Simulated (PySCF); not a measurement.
Screening by computed properties: pick the candidate that meets the target.

Each SMILES stands for a single optimised conformer of the isolated species, non-relativistic unless stated; the electronic structure was computed with PySCF and density fitting.

The conformers computed, where there is a choice (atom-mapped SMILES and torsion angles):
- `[CH2:1]=[CH:2][C@@H:3]([CH2:4][CH3:5])[C:6]1=[CH:7][SiH2:8][CH2:9]1`: C1–C2–C3–C4 121°, C2–C3–C4–C5 -176°, C2–C3–C6–C7 113°
- `[CH:1]#[C:2][C@H:3]1[CH2:4][CH:5]=[C:6]1[CH2:7][F:8]`: C5–C6–C7–F8 -119°
- `[CH2:1]=[CH:2][CH2:3][O:4][SiH2:5]/[CH:6]=[CH:7]\[C:8]#[N:9]`: C1–C2–C3–O4 -121°, C2–C3–O4–Si5 164°, C3–O4–Si5–C6 -85°, O4–Si5–C6–C7 32°
- `[CH3:1][S:2](=[O:3])(=[O:4])[c:5]1[cH:6][cH:7][cH:8][s:9]1`: C1–S2–C5–C6 116°

Question: Wanted: dipole moment between 1 D and 4 D (PBE0/pcSseg-1) and HOMO–LUMO gap above 6 eV (PBE0/pcSseg-1), at GFN2-xTB geometries. Which candidate meets both?
A. `C#C[C@H]1CC=C1CF`
B. `C=C[C@@H](CC)C1=C[SiH2]C1`
C. `C=CCO[SiH2]/C=C\C#N`
D. `CS(=O)(=O)c1cccs1`

Answer: A. Computed values:
```
                  species  dipole moment  HOMO–LUMO gap
C=C[C@@H](CC)C1=C[SiH2]C1         0.55 D        7.02 eV
         C#C[C@H]1CC=C1CF         1.94 D        7.33 eV
      C=CCO[SiH2]/C=C\C#N         2.71 D        5.70 eV
        CS(=O)(=O)c1cccs1         4.94 D        6.23 eV
```

Run times: 4 timed runs behind this (PBE0/pcSseg-1 NMR shielding; inputs of 15 to 23 atoms) took 26 s to 1.9 min of wall time each, on one thread of Arm Neoverse N1 or Intel Xeon 6975P-C (where recorded). Some hosts were shared with other jobs.
